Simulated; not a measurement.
The gradient vanishes at this geometry of SnH4 (point group Td).

```xyz
5

Sn     0.0000     0.0000     0.0000
H     -1.1296     1.1763    -0.4993
H      0.2244    -1.1392    -1.2493
H     -0.5823    -0.7921     1.3936
H      1.4875     0.7551     0.3549
```
Charge 0, spin multiplicity 1.

A frequency calculation with Hartree-Fock/def2-TZVP with def2 ECPs, restricted as run follows. What does it show?

Minimum. Modes (cm⁻¹): 758, 758, 758, 812, 812, 2020, 2020, 2020, 2050.
